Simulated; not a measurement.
All-electron atom: Pa I in [Rn] 5f2 6d1 7s2 (the NIST ground configuration).

Method: scalar-relativistic Kohn-Sham, B86b exchange with PBE correlation, spin-unpolarised, spherical densities, point nucleus; computed with a radial shooting solver on a logarithmic mesh with Libxc functionals.

Energy parts (hartree):
total: -27207.6245
kinetic: 31896.0511
electron-nucleus: -68785.6980
Hartree: 10146.3917
exchange-correlation: -464.3694

Orbitals (lengths in bohr, moments of r in powers of bohr):
| orbital | occ. | eigenvalue (hartree) | <1/r> | <r^2> |
|---|---|---|---|---|
| 1s | 2 | -4154.997 | 120.7 | 0.0002694 |
| 2s | 2 | -773.6083 | 28.41 | 0.004033 |
| 2p | 6 | -644.6394 | 23.82 | 0.003591 |
| 3s | 2 | -194.5622 | 10.48 | 0.02583 |
| 3p | 6 | -158.6783 | 9.182 | 0.02762 |
| 3d | 10 | -127.1315 | 8.530 | 0.02299 |
| 4s | 2 | -49.20672 | 4.565 | 0.1197 |
| 4p | 6 | -37.48645 | 4.023 | 0.1395 |
| 4d | 10 | -25.54437 | 3.633 | 0.1526 |
| 4f | 14 | -12.82197 | 3.287 | 0.1539 |
| 5s | 2 | -10.82941 | 2.046 | 0.5194 |
| 5p | 6 | -7.23778 | 1.765 | 0.6617 |
| 5d | 10 | -3.42233 | 1.457 | 0.9336 |
| 6s | 2 | -1.67868 | 0.8713 | 2.543 |
| 6p | 6 | -0.82336 | 0.6921 | 3.913 |
| 7s | 2 | -0.15361 | 0.3028 | 19.28 |
| 6d | 1 | -0.08747 | 0.3901 | 13.35 |
| 5f | 2 | -0.08659 | 0.8514 | 3.377 |

The highest occupied level is 5f at -2.356 eV. The density falls to 0.001 e/bohr^3 at r = 5.42 bohr. For comparison, the ionisation energy in NIST's Atomic Spectra Database is 5.9 eV (semi-empirical). In exact Kohn-Sham theory the highest level is minus the ionisation energy, but local and semilocal functionals leave it too shallow, through self-interaction and a potential that decays too fast; potentials with the right tail come closer.

Beside tabulated values, note that spin-unpolarised runs miss the spin-polarisation part of the exchange energy of open shells, and scalar-relativistic runs lack spin-orbit coupling.

Cost: the run behind this took 0.21 s (wall time) on one thread of Intel Xeon Platinum 8375C. The host was shared with other jobs, which can slow a run.
